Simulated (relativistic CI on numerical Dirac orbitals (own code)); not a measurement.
Computed by Dirac-Coulomb-Breit CI, orbitals from a KLI potential per configuration, model QED (radiative potential, 1s self-energy scaled to tabulated hydrogen-like ionisation energies up to Z = 110 and extrapolated), unscaled Slater integrals (own radial code, finite nucleus).

Configurations in the expansion (outside the closed core [Ne]): 3s²3p⁶3d⁹, 3s²3p⁵3d¹⁰, 3s3p⁶3d¹⁰, 3s²3p⁶3d⁸4s, 3s²3p⁶3d⁸4p, 3s²3p⁶3d⁸4d, 3s²3p⁴3d¹⁰4s, 3s²3p⁵3d⁹4s, 3s²3p⁶3d⁸4f, 3s²3p⁶3d⁷4s², 3s²3p⁴3d¹⁰4p, 3s²3p⁵3d⁹4p, 3s²3p⁶3d⁷4s4p, 3s²3p⁴3d¹⁰4d, 3s²3p⁶3d⁷4s4d, 3s3p⁵3d¹⁰4s, 3s²3p⁶3d⁸5s, 3s²3p⁵3d⁹4d, 3s²3p⁶3d⁷4p², 3s²3p⁵3d⁸4s², 3s²3p⁵3d⁹4f, 3s²3p⁶3d⁸5p, 3s²3p⁶3d⁷4p4d, 3s3p⁵3d¹⁰4p, 3s3p⁶3d⁹4s, 3s²3p⁵3d⁸4s4p, 3s²3p⁶3d⁸5d, 3s²3p⁶3d⁸5f, 3s²3p⁶3d⁸5g, 3s²3p⁶3d⁷4d², 3s3p⁵3d¹⁰4d, 3s²3p⁵3d⁸4s4d, 3s²3p⁵3d⁸4p², 3s²3p⁴3d⁹4s², 3s3p⁶3d⁹4p, 3p⁶3d¹⁰4s. Levels of other configurations are missing.

At this charge energies of transitions that change n are usually good to better than 1 %, and those within a shell (Δn = 0) to a few per cent.

Outline of the computed level scheme of Rg LXXXV. Lowest level of each configuration: 3s²3p⁶3d⁹ ²D5/2 at 0.00 eV; 3s²3p⁵3d¹⁰ ²P°3/2 at 1127.46 eV; 3s²3p⁶3d⁸4s ⁴F9/2 at 3956.20 eV; 3s²3p⁶3d⁸4p ⁴D°7/2 at 4154.56 eV; 3s3p⁶3d¹⁰ ²S1/2 at 4199.47 eV; 3s²3p⁵3d⁹4s ⁴F°9/2 at 5046.99 eV.

Some strong electric-dipole decays among the lowest 45 levels: 3s²3p⁵3d⁹4s ²D°5/2 → 3s²3p⁶3d⁹ ²D5/2 (2.7e+14 s⁻¹); 3s3p⁶3d¹⁰ ²S1/2 → 3s²3p⁵3d¹⁰ ²P°3/2 (2.3e+14 s⁻¹); 3s²3p⁵3d⁹4s ²F°7/2 → 3s²3p⁶3d⁹ ²D5/2 (2.2e+14 s⁻¹); 3s²3p⁵3d¹⁰ ²P°1/2 → 3s²3p⁶3d⁹ ²D3/2 (2.1e+14 s⁻¹); 3s²3p⁵3d⁹4s ²P°3/2 → 3s²3p⁶3d⁹ ²D5/2 (1.8e+14 s⁻¹); 3s²3p⁵3d⁹4s ²D°3/2 → 3s²3p⁶3d⁹ ²D5/2 (1.3e+14 s⁻¹); 3s²3p⁶3d⁸4p ²D°3/2 → 3s²3p⁶3d⁹ ²D3/2 (1.3e+14 s⁻¹); 3s²3p⁶3d⁸4p ²F°7/2 → 3s²3p⁶3d⁹ ²D5/2 (7.8e+13 s⁻¹).

LS names give the leading component of a level, which can be under half, so a name can repeat, a term be missing and a line seem to break the LS rules.

The calculation behind this needed 8.4 s of wall time on one thread (processor not recorded).
